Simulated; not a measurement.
Start from `BB(C)Cl` and change one atom or group to get `BB(C)C[SiH3]`.

PBE0-D4/def2-TZVP geometries, multiplicity 1. Each molecule was computed in one conformer, which needn't be the lowest.

```tsv
property	`BB(C)Cl`
size of the dipole moment (PBE/def2-TZVPP) / D	1.33
LUMO energy (PBE0/def2-TZVPP) / eV	-1.85
size of the dipole moment (ωB97M-V/def2-TZVPP) / D	1.43
size of the dipole moment (B3LYP/def2-TZVPP) / D	1.41
LUMO energy (ωB97M-V/def2-TZVPP) / eV	0.09
HOMO–LUMO gap (PBE0/def2-TZVPP) / eV	6.10
```

Task: Give the same properties after the change, and the shifts. (Estimate.)

Result: the program gave:
```
                                          property  `BB(C)C[SiH3]`  shift
    size of the dipole moment (PBE/def2-TZVPP) / D            0.83  -0.50
                LUMO energy (PBE0/def2-TZVPP) / eV           -1.55   0.30
size of the dipole moment (ωB97M-V/def2-TZVPP) / D            0.77  -0.66
  size of the dipole moment (B3LYP/def2-TZVPP) / D            0.77  -0.64
             LUMO energy (ωB97M-V/def2-TZVPP) / eV            0.32   0.23
              HOMO–LUMO gap (PBE0/def2-TZVPP) / eV            6.21   0.11
```

With PBE0 the HOMO rises by 0.18 eV and the LUMO rises by 0.30 eV, so the gap widens by about 0.12 eV. PBE moves the HOMO by 0.17 eV and ωB97M-V by 0.16 eV. Dipoles are sizes alone; their direction can turn.

B3LYP here is the variant with VWN-RPA as its local correlation; programs differ in this.

Positive LUMOs are unbound, so they and the gaps depend on the basis.

Wall-clock times of runs on species here (9 to 15 atoms): PBE0-D4/def2-TZVPP single point (2 runs), 1.9 to 3.3 s each on 2 to 4 threads; wB97M-V/def2-TZVPP single point (2 runs), 6 to 13 s each on 2 to 4 threads; PBE0-D4/def2-TZVP relaxation (2 runs), 11 to 60 s each on 2 to 4 threads; PBE0-D4/def2-TZVP vibrational analysis, 2.2 min on 2 threads. They ran on AMD EPYC 9R45 or Arm Neoverse V1. The hosts were shared, so the times are rough. The program was a development build.
